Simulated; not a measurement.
Reactions of `C[O][AlH][S][SiH3]`.

Computed with an electronic-structure code on PBE0-D4/def2-TZVP structures; ΔE is electronic, products minus reactants. CCSD(T)/CBS adds triple-zeta CCSD(T) − MP2 to the extrapolated MP2 energy (def2 sets, frozen cores). This one scheme is used for every species. Functionals use def2-TZVPP. B3LYP here is the variant with VWN-RPA as its local correlation; programs differ in this. Elements past krypton have def2 core potentials. For Br, Ga, Ge, Sn outer-core shells are correlated without core-valence functions, which leaves a few kJ/mol of doubt a bond. Scalar relativity is left out up to krypton. One conformer a species, not always the lowest. Close contacts that the SMILES don't draw, and that count in the energies: H···Al 2.00 Å in `N[SiH2][AlH][S][SiH3]`; Al···S 2.63 Å in `C[SiH](S)[AlH][OH]`.

```json
{"reaction": "`C[O][AlH][S][SiH3]` + `N[CH2][GeH3]` → `[SiH3]N[CH2][GeH3]` + `C[O][AlH][SH]`", "CCSD/CBS(def2) (kJ/mol)": "14", "PBE-D4 (kJ/mol)": "20", "B3LYP-D4 (kJ/mol)": "12", "PBE0-D4 (kJ/mol)": "21", "CCSD(T)/CBS(def2) (kJ/mol)": "16"}
{"reaction": "`C[O][AlH][S][SiH3]` + `N[SiH3]` → `N[SiH2][AlH][S][SiH3]` + CH₃OH", "CCSD/CBS(def2) (kJ/mol)": "141", "PBE-D4 (kJ/mol)": "106", "B3LYP-D4 (kJ/mol)": "142", "PBE0-D4 (kJ/mol)": "112", "CCSD(T)/CBS(def2) (kJ/mol)": "135"}
{"reaction": "`C[O][AlH][S][SiH3]` + `C[O][SnH]([CH3])[NH2]` → `[CH3][AlH][S][SiH3]` + `C[O][SnH]([NH2])[O]C`", "CCSD/CBS(def2) (kJ/mol)": "96", "PBE-D4 (kJ/mol)": "89", "B3LYP-D4 (kJ/mol)": "97", "PBE0-D4 (kJ/mol)": "93", "CCSD(T)/CBS(def2) (kJ/mol)": "94"}
{"reaction": "`C[O][AlH][S][SiH3]` + `C[O][Ga]([OH])[Br]` → `C[O][Ga]([Br])[O][SiH3]` + `C[O][AlH][SH]`", "CCSD/CBS(def2) (kJ/mol)": "-41", "PBE-D4 (kJ/mol)": "-22", "B3LYP-D4 (kJ/mol)": "-40", "PBE0-D4 (kJ/mol)": "-27", "CCSD(T)/CBS(def2) (kJ/mol)": "-37"}
{"reaction": "`C[O][AlH][S][SiH3]` + `[SiH3][SiH2]S` → `C[O][AlH][SiH2][SiH3]` + `[SiH3]SS`", "CCSD/CBS(def2) (kJ/mol)": "208", "PBE-D4 (kJ/mol)": "179", "B3LYP-D4 (kJ/mol)": "196", "PBE0-D4 (kJ/mol)": "192", "CCSD(T)/CBS(def2) (kJ/mol)": "205"}
{"reaction": "`C[O][AlH][S][SiH3]` + H₂S → `[SiH3][S][AlH][SH]` + CH₃OH", "CCSD/CBS(def2) (kJ/mol)": "20", "PBE-D4 (kJ/mol)": "10", "B3LYP-D4 (kJ/mol)": "25", "PBE0-D4 (kJ/mol)": "11", "CCSD(T)/CBS(def2) (kJ/mol)": "18"}
{"reaction": "`C[O][AlH][S][SiH3]` → `C[O][AlH][SH]` + `[SiH2]`", "CCSD/CBS(def2) (kJ/mol)": "292", "PBE-D4 (kJ/mol)": "299", "B3LYP-D4 (kJ/mol)": "291", "PBE0-D4 (kJ/mol)": "310", "CCSD(T)/CBS(def2) (kJ/mol)": "297"}
{"reaction": "`C[O][AlH][S][SiH3]` → `[AlH2][S][SiH3]` + `C=O`", "CCSD/CBS(def2) (kJ/mol)": "243", "PBE-D4 (kJ/mol)": "234", "B3LYP-D4 (kJ/mol)": "238", "PBE0-D4 (kJ/mol)": "247", "CCSD(T)/CBS(def2) (kJ/mol)": "242"}
{"reaction": "`C[O][AlH][S][SiH3]` → `C[O][AlH][SiH2]S`", "CCSD/CBS(def2) (kJ/mol)": "117", "PBE-D4 (kJ/mol)": "99", "B3LYP-D4 (kJ/mol)": "113", "PBE0-D4 (kJ/mol)": "107", "CCSD(T)/CBS(def2) (kJ/mol)": "116"}
{"reaction": "`C[O][AlH][S][SiH3]` → `C[SiH](S)[AlH][OH]`", "CCSD/CBS(def2) (kJ/mol)": "27", "PBE-D4 (kJ/mol)": "3", "B3LYP-D4 (kJ/mol)": "30", "PBE0-D4 (kJ/mol)": "11", "CCSD(T)/CBS(def2) (kJ/mol)": "22"}
```

Largest T1 diagnostic: 0.015, for `C=O`.

Wall times of runs on species here (3 to 15 atoms): PBE-D4/def2-TZVPP single point (22 runs), 0.2 to 8.5 s each on 2 to 4 threads, plus one NVIDIA H100 GPU for 3 of the runs; PBE0-D4/def2-TZVPP single point (22 runs), 0.25 to 11 s each on 2 to 4 threads, plus one NVIDIA H100 GPU for 3 of the runs; B3LYP-D4/def2-TZVPP single point (22 runs), 0.25 to 17 s each on 2 to 4 threads, plus one NVIDIA H100 GPU for 3 of the runs; CCSD(T)/def2-TZVPP single point (22 runs), 0.3 s to 8.6 min each on 2 to 4 threads, plus one NVIDIA H100 GPU for 4 of the runs; PBE0-D4/def2-TZVP relaxation (22 runs), 0.6 s to 3.4 min each on 2 to 4 threads, plus one NVIDIA H100 GPU for 4 of the runs; PBE0-D4/def2-TZVP vibrational analysis (14 runs), 0.9 s to 9.2 min each on 2 to 4 threads, plus one NVIDIA H100 GPU for one of the runs. They ran on various AMD EPYC, Arm Neoverse and Intel Xeon processors (where recorded). Some hosts and some GPUs were shared with other jobs. The program was a development build.
